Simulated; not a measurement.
Db, configuration [Rn] 5f14 6d3 7s2.

All-electron calculation, scalar-relativistic Kohn-Sham, SOGGA, spin-polarised, spherical densities, point nucleus; open shells are filled with parallel spins first (spin-orbit coupling, left out, can overturn this in heavy ions). Program: a radial shooting solver on a logarithmic mesh with Libxc functionals.

Energy parts (hartree):
part                        energy
total                  -39509.8024
kinetic                 50209.1610
electron-nucleus      -103479.5727
Hartree                 14355.2106
exchange-correlation     -594.6012

Orbitals (lengths in bohr, moments of r in powers of bohr; <r^-3> diverges for s and p1/2):
orbital,occ.,eigenvalue (hartree),<r^4>,<r^-3>
1s down,1,-5965.339,9.188e-08,-
1s up,1,-5965.338,9.188e-08,-
2s up,1,-1177.324,0.00001170,-
2s down,1,-1177.322,0.00001170,-
2p up,3,-918.5558,0.00001276,85510
2p down,3,-918.5543,0.00001276,85510
3s up,1,-309.3243,0.0004138,-
3s down,1,-309.3239,0.0004138,-
3p up,3,-239.6589,0.0005660,21890
3p down,3,-239.6585,0.0005660,21890
3d up,5,-192.2626,0.0004480,2101
3d down,5,-192.2617,0.0004481,2101
4s up,1,-84.80385,0.007877,-
4s down,1,-84.80263,0.007877,-
4p up,3,-62.23816,0.01206,6162
4p down,3,-62.23702,0.01206,6161
4d up,5,-44.17796,0.01470,552.4
4d down,5,-44.17660,0.01470,552.4
4f up,7,-26.51166,0.01415,128.8
4f down,7,-26.51044,0.01414,128.8
5s up,1,-20.33189,0.1216,-
5s down,1,-20.32906,0.1216,-
5p up,3,-12.98802,0.2153,1663
5p down,3,-12.98571,0.2153,1663
5d up,5,-6.64117,0.3980,127.4
5d down,5,-6.63884,0.3971,127.4
6s up,1,-3.09919,2.705,-
6s down,1,-3.08109,2.655,-
6p up,3,-1.36286,7.795,263.0
6p down,3,-1.32386,7.535,269.5
5f up,7,-0.85266,1.869,17.93
5f down,7,-0.84275,1.779,18.09
7s up,1,-0.25282,177.7,-
7s down,1,-0.19839,220.7,-
6d up,3,-0.12468,120.6,7.309
6d down,0,-0.06735,189.1,7.031

The highest occupied level is 6d up at -3.393 eV. The density falls to 0.001 e/bohr^3 at r = 4.87 bohr.

The calculation behind this took 0.47 s on one thread (processor not recorded).
